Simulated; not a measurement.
`CC(C)(C)[O][Ga]([F])[Cl]` + NH₃ → `[NH2][Ga]([F])[Cl]` + tert-butanol  (ligand exchange at a Ga–O bond)

Program: an electronic-structure code. Geometries: PBE0-D4/def2-TZVP. ΔE: electronic, gas phase. CCSD(T)/CBS adds triple-zeta CCSD(T) − MP2 to the extrapolated MP2 energy (def2 sets, frozen cores). This one scheme is used for every species. DFT in def2-TZVPP. HSE06 is defined as in plane-wave codes. For Ga outer-core shells are correlated without core-valence functions, which leaves a few kJ/mol of doubt a bond. Scalar relativity is left out up to krypton. Each species was taken in one conformer, which may not be the lowest.

`CC(C)(C)[O][Ga]([F])[Cl]`:

Z-matrix (Å, degrees):
```
C
C 1 1.521
H 1 1.092 2 110.9
H 1 1.094 2 110.8 3 -119.4
H 1 1.092 2 110.2 3 119.9
C 2 1.521 1 110.8 3 62.7
C 2 1.520 1 110.7 3 -60.6
O 2 1.434 1 109.6 3 -176.2
H 6 1.092 2 110.9 1 -62.6
H 6 1.092 2 110.2 1 177.5
H 6 1.094 2 110.8 1 56.8
H 7 1.092 2 110.2 1 -58.6
H 7 1.092 2 110.7 1 61.7
H 7 1.092 2 110.2 1 -178.1
Ga 8 1.756 2 124.0 1 -61.0
F 15 1.747 8 122.1 2 -0.1
Cl 15 2.107 8 120.9 2 179.9
```

NH₃:

Cartesian coordinates in Å:
```
N 0.112 -0.046 -0.254
H -0.279 0.885 -0.178
H -0.633 -0.699 -0.050
H 0.800 -0.140 0.482
```

`[NH2][Ga]([F])[Cl]`:

```xyz
6

N    -0.631    0.497   -0.688
Ga    0.482   -0.379    0.408
F     2.190   -0.378    0.057
Cl   -0.150   -1.500    2.089
H    -0.291    1.120   -1.400
H    -1.600    0.640   -0.465
```

`CC(C)(C)O`:

```xyz
15

C     1.010   -0.293   -0.984
C    -0.092    0.215   -0.065
C    -1.376   -0.563   -0.284
C     0.344    0.137    1.392
O    -0.412    1.564   -0.399
H     0.702   -0.203   -2.028
H     1.928    0.287   -0.846
H     1.246   -1.341   -0.779
H    -1.698   -0.474   -1.323
H    -2.169   -0.169    0.355
H    -1.232   -1.620   -0.051
H     0.554   -0.893    1.689
H    -0.439    0.534    2.042
H     1.255    0.723    1.555
H     0.379    2.097   -0.276
```

| level | ΔE (kcal/mol) | difference from CCSD(T)/CBS |
| --- | --- | --- |
| LDA (SPW92) | 2.5 | -0.8 |
| PBE-D4 | 4.0 | 0.7 |
| r2SCAN-D4 | 4.1 | 0.8 |
| HSE06-D4 | 2.9 | -0.4 |
| BHLYP-D4 | 3.8 | 0.5 |
| PBE-QIDH | 2.6 | -0.7 |
| PBE | 2.3 | -1.0 |
| BLYP | 2.4 | -0.9 |
| PBE0 | 1.3 | -2.0 |
| r2SCAN0 | 2.3 | -1.0 |
| HSE06 | 1.4 | -1.9 |
| CCSD(T)/def2-SVP | 5.5 | 2.2 |
| MP2/def2-TZVPP | 4.5 | 1.2 |
| CCSD/def2-TZVPP | 3.6 | 0.3 |
| MP2/def2-QZVPP | 3.9 | 0.6 |
| MP2/CBS(def2) | 3.4 | 0.1 |
| CCSD(T)/CBS | 3.3 | 0 |

Largest T1 diagnostic among the species: 0.013.

Leaving LDA and LC-ωPBE aside and taking each functional with its dispersion term where it has one, the values, not all of them listed here, spread over 2.9 kcal/mol, from PBE-QIDH to BLYP-D4. From PBE to PBE0 (25 % exact exchange), in def2-TZVPP and without D4, ΔE moves by −0.9 kcal/mol. At CCSD(T), def2-SVP lies +2.2 kcal/mol from the extrapolated value and def2-TZVPP +1.2 kcal/mol.

CCSD(T)/CBS has its own doubt, a few kJ/mol and more with outer-core shells, so smaller differences from it don't rank the levels.

Wall-clock times of runs on species here (4 to 17 atoms): BLYP-D4/def2-TZVPP single point (4 runs), 0.46 to 11 s each on 2 to 4 threads, plus one NVIDIA H100 GPU for one of the runs; HSE06-D4/def2-TZVPP single point, 4 s on 2 threads; PBE0-D4/def2-TZVPP single point (4 runs), 0.46 to 9.5 s each on 2 to 4 threads, plus one NVIDIA H100 GPU for one of the runs; CCSD(T)/def2-SVP single point (4 runs), 0.51 to 13 s each on 2 to 4 threads, plus one NVIDIA H100 GPU for one of the runs; MP2/def2-QZVPP single point (3 runs), 19 to 50 s each on 2 to 4 threads, plus one NVIDIA H100 GPU for one of the runs; CCSD(T)/def2-TZVPP single point (4 runs), 1.6 s to 17 min each on 2 to 4 threads, plus one NVIDIA H100 GPU for one of the runs. They ran on AMD EPYC 7R13 or Arm Neoverse V1 (where recorded). Some hosts and some GPUs were shared with other jobs. The program was a development build.
